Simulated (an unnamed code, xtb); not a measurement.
**Two isomers of C2H8SiZn**

We compare I, `C[SiH2][CH2][ZnH]`, a singlet, with II, `C[SiH2][Zn][CH3]`, a singlet. Both are isolated molecules in the gas phase, relaxed with B3LYP/6-31G*, each in the lowest conformer that the search found.

Question: Estimate which is lower in electronic energy at CCSD(T)/def2-SVP + ΔMP2/def2-TZVPP, and by roughly how much.

Answer: Too close to call at this level: CCSD(T)/def2-SVP + ΔMP2/def2-TZVPP gives E(II) − E(I) = −2.22 kJ/mol.

How the difference moves with the method:

| level | geometry | E(II) − E(I) (kJ/mol) | departure from the last row (kJ/mol) | job, with rough time for the two |
| --- | --- | --- | --- | --- |
| GFN2-xTB | GFN2-xTB | +22.09 | +24.31 | optimisation |
| HF/STO-3G | GFN2-xTB | −48.33 | −46.11 | single point, 6.8 s |
| r2SCAN-D4/def2-SVP | GFN2-xTB | −3.29 | −1.07 | single point, 4.8 s |
| B3LYP/6-31G* | B3LYP/6-31G* | −18.33 | −16.11 | optimisation, 49 s |
| HF/def2-SVP | B3LYP/6-31G* | −8.01 | −5.79 | part of the CCSD(T) run |
| MP2/def2-SVP | B3LYP/6-31G* | −10.99 | −8.76 | part of the CCSD(T) run |
| CCSD(T)/def2-SVP | B3LYP/6-31G* | −15.07 | −12.85 | single point |
| CCSD(T)/def2-SVP + ΔMP2/def2-TZVPP | B3LYP/6-31G* | −2.22 |  | single point, 62 s |

As drawn, II has 1 Si–Zn, 1 C–H in place of 1 C–Si, 1 Zn–H.

The largest departure from CCSD(T)/def2-SVP + ΔMP2/def2-TZVPP is that of HF/STO-3G, 46.11 kJ/mol. A small imaginary or near-zero mode remains, so no thermal terms are given. The last row adds to CCSD(T) the change of the MP2 difference between the two basis sets, here +12.85 kJ/mol, a large step that makes the value less sure.

The correlated steps freeze 12 core orbitals; the last core shell of Zn is correlated, in a basis made for valence electrons. Run with the unnamed code, xtb 6.7.1; the last row on 2 threads of Arm Neoverse V1 on a shared host.
